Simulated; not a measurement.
Ionisation ladder of mendelevium, from Md LXVII to Md LXXXVIII. Each ion is in the ground configuration listed by NIST, and IE = E(next ion) - E(this ion). Calculated with a radial shooting solver on a logarithmic mesh with Libxc functionals: Dirac Kohn-Sham, relativistic LDA (MacDonald-Vosko exchange, VWN5 correlation), spin-unpolarised, spherical densities, finite nucleus; open shells fill j = l - 1/2 first; Fermi nuclear charge, rms radius 5.89 fm (estimated from 0.836 A^(1/3) + 0.57 fm).

| species | configuration | E (hartree) | IE, Delta-SCF (eV) | -e(HOMO) (eV) | HOMO | <r> HOMO (bohr) | IE, NIST (eV) | kind | error (eV) |
|---|---|---|---|---|---|---|---|---|---|
| Md LXVII | [Ar] 3d10 4s2 4p5 | -31885.5794 | 4802.9 | 4760.5 | 4p3/2 | 0.273 | 4800 | theory | +2.9 |
| Md LXVIII | [Ar] 3d10 4s2 4p4 | -31709.0761 | 4887.9 | 4845.4 | 4p3/2 | 0.272 | 4890 | theory | -2.1 |
| Md LXIX | [Ar] 3d10 4s2 4p3 | -31529.4498 | 4972.9 | 4930.4 | 4p3/2 | 0.271 | 4970 | theory | +2.9 |
| Md LXX | [Ar] 3d10 4s2 4p2 | -31346.6983 | 5593.1 | 5545.5 | 4p1/2 | 0.243 | 5580 | theory | +13.1 |
| Md LXXI | [Ar] 3d10 4s2 4p1 | -31141.1564 | 5688.2 | 5640.6 | 4p1/2 | 0.242 | 5680 | theory | +8.2 |
| Md LXXII | [Ar] 3d10 4s2 | -30932.1205 | 5948.0 | 5902.2 | 4s1/2 | 0.248 | 5930 | theory | +18.0 |
| Md LXXIII | [Ar] 3d10 4s1 | -30713.5347 | 6038.4 | 5993.6 | 4s1/2 | 0.247 | 6030 | theory | +8.4 |
| Md LXXIV | [Ar] 3d10 | -30491.6293 | 9425.9 | 9330.0 | 3d5/2 | 0.121 | 9430 | theory | -4.1 |
| Md LXXV | [Ar] 3d9 | -30145.2352 | 9618.6 | 9522.0 | 3d5/2 | 0.120 | 9620 | theory | -1.4 |
| Md LXXVI | [Ar] 3d8 | -29791.7579 | 9812.8 | 9715.5 | 3d5/2 | 0.120 | 9810 | theory | +2.8 |
| Md LXXVII | [Ar] 3d7 | -29431.1439 | 10008.4 | 9910.4 | 3d5/2 | 0.119 | 10020 | theory | -11.6 |
| Md LXXVIII | [Ar] 3d6 | -29063.3406 | 10205.5 | 10106.7 | 3d5/2 | 0.119 | 10220 | theory | -14.5 |
| Md LXXIX | [Ar] 3d5 | -28688.2961 | 10403.9 | 10304.5 | 3d5/2 | 0.118 | 10410 | theory | -6.1 |
| Md LXXX | [Ar] 3d4 | -28305.9595 | 10929.6 | 10825.1 | 3d3/2 | 0.112 | 10930 | theory | -0.4 |
| Md LXXXI | [Ar] 3d3 | -27904.3055 | 11139.5 | 11034.3 | 3d3/2 | 0.112 | 11130 | theory | +9.5 |
| Md LXXXII | [Ar] 3d2 | -27494.9352 | 11350.9 | 11245.0 | 3d3/2 | 0.111 | 11350 | theory | +0.9 |
| Md LXXXIII | [Ar] 3d1 | -27077.7961 | 11563.7 | 11457.1 | 3d3/2 | 0.110 | 11560 | theory | +3.7 |
| Md LXXXIV | [Ar] | -26652.8382 | 12131.5 | 12041.1 | 3p3/2 | 0.130 | 12130 | theory | +1.5 |
| Md LXXXV | [Ne] 3s2 3p5 | -26207.0151 | 12312.6 | 12221.9 | 3p3/2 | 0.129 | 12310 | theory | +2.6 |
| Md LXXXVI | [Ne] 3s2 3p4 | -25754.5371 | 12494.0 | 12403.2 | 3p3/2 | 0.129 | 12500 | theory | -6.0 |
| Md LXXXVII | [Ne] 3s2 3p3 | -25295.3924 | 12675.5 | 12584.7 | 3p3/2 | 0.128 | 12680 | theory | -4.5 |
| Md LXXXVIII | [Ne] 3s2 3p2 | -24829.5780 | 14579.4 | 14474.0 | 3p1/2 | 0.111 | 14560 | theory | +19.4 |

Reference values: NIST Atomic Spectra Database (exp. = measured, semi-emp. = semi-empirical, theory = theoretical value adopted there). The ionisation energy per charge of the ion left behind rises most, in proportion, at Md LXXIV ([Ar] 3d10), from 82.717 to 127.38 eV. Spin polarisation and multiplet splitting are left out, so open shells lie too high by an amount that depends on their filling.

Beside tabulated values, note that spin-unpolarised runs miss the spin-polarisation part of the exchange energy of open shells.

Run times: 23 timed runs behind this needed 0.04 to 0.08 s of wall time each (median 0.06 s), on one thread (processor not recorded).
